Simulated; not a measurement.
Values are calculated unless marked as measured or tabulated.
The mean radii <r> (bohr) of the occupied orbitals of an atom or ion are listed with their occupations. Code: a radial shooting solver on a logarithmic mesh with Libxc functionals. Model: scalar-relativistic Kohn-Sham, LB94 model potential, spin-polarised, spherical densities, finite nucleus; Fermi nuclear charge, rms radius of each element as measured or else 0.836 A^(1/3) + 0.57 fm.

| orbital | occ. | <r> |
|---|---|---|
| 1s | 2 | 0.01364 |
| 2s | 2 | 0.05712 |
| 2p | 6 | 0.05315 |
| 3s | 2 | 0.1453 |
| 3p | 6 | 0.1484 |
| 3d | 10 | 0.1341 |
| 4s | 2 | 0.2848 |

Name the element and its charge. Open shells, if any, are filled with parallel spins first.

Answer. Z = 92, uranium, charge +62: U62+ in [Ar] 3d10 4s2. The 1s radius gives Z: for a bare nucleus <r> = (2 gamma + 1)/(2Z) with gamma = sqrt(1 - (Z/c)^2), 0.01349 bohr for Z = 92, and screening makes it slightly larger (0.01364 here). The occupations add up to 30, and the charge is Z minus that.

Timing: the calculation behind this took 0.16 s of wall time on one thread (processor not recorded).
